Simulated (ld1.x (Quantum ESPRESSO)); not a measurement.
# LDA (PZ) RRKJ dataset for Ag, scalar-relativistic all-electron reference.

```
Element                 : Ag
Generator               : ld1.x (Quantum ESPRESSO) 7.5
Type                    : norm-conserving RRKJ (Kleinman–Bylander form)
Functional              : LDA (PZ)
Relativity              : scalar-relativistic
Frozen core             : [Ar] 3d10 4s2
Valence charge          : 17
Reference configuration : 4p6 4d10 5s1 5p0
Partial waves           : 5s (bound): rc 2.55 bohr; 4d (bound): rc 1.75 bohr; 4p (bound): rc 1.70 bohr
Local potential         : the p channel
Core correction         : a·sin(br)/r model core inside 1.70 bohr
rho0                    : 0.001
```

All-electron outer shells of the reference configuration (LDA (PZ), scalar-relativistic, ld1.x):

```
shell  level (eV)  outermost node (bohr)  outermost maximum (bohr)
   3d     -358.91                      –                      0.27
   4s      -95.08                   0.44                      0.82
   4p      -58.67                   0.44                      0.87
   4d       -7.66                   0.43                      1.04
   5s       -4.72                   1.11                      2.49
   5p       -0.85                   1.25                      3.67
```

Calculated quality:

```json
{"Cutoffs needed": "55 Ry and 80 Ry (the cutoffs (Ry, on a coarse ladder) from which the occupation-weighted sum of valence levels, in a spherical-Bessel basis at the reference potential, stays within 10 and 1 mRy of its value at 400 Ry)", "Ghost test": "ghost state, extra bound levels that the all-electron valence spectrum of the same l lacks: s at -67.0 eV; a true bound ghost makes a file unfit for plane-wave use (spherical-Bessel basis up to 400 Ry, 20 bohr box)", "Largest excitation error": "+191 meV (all-electron minus pseudo) for 4p6 4d7 5s0 5p0, out of 7 test configurations"}
```

Generation and tests took about 2 s on one core of a shared server CPU.
